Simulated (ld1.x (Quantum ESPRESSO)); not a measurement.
## revPBE TM dataset for Cu (Z = 29), scalar-relativistic all-electron reference.

Cu, norm-conserving Troullier–Martins (Kleinman–Bylander form), made with ld1.x (Quantum ESPRESSO) 7.5 (revPBE, scalar-relativistic). Core [Ne], reference 3s2 3p6 3d10 4s0.5 4p0.5. Waves: 3s (bound): rc 1.20 bohr; 3p (bound): rc 1.00 bohr; 3d (bound): rc 0.70 bohr. Local part: all-electron potential smoothed inside 0.55 bohr (lloc = -1). Core correction: Bessel-smoothed model core, default radius (core density twice the valence density).

Occupied shells without a wave of their own: 4p, 4s. They enter only through the test configuration that unscreens the potential, and ld1.x also counts them in the model core charge.

(1) Is a potential produced?

## Answers

(1) No. ld1.x (Quantum ESPRESSO) 7.5 stopped with "run_pseudo: Errors in PS-KS equation": the pseudo-atom solver did not find the valence states with the expected number of nodes, which is the usual sign of a ghost state. Before that it printed "Warning: n=2, l=0 expected 1 nodes, found 2".

Time and hardware: the calculation behind this lasted 1.4 s of wall time on one thread (processor not recorded).
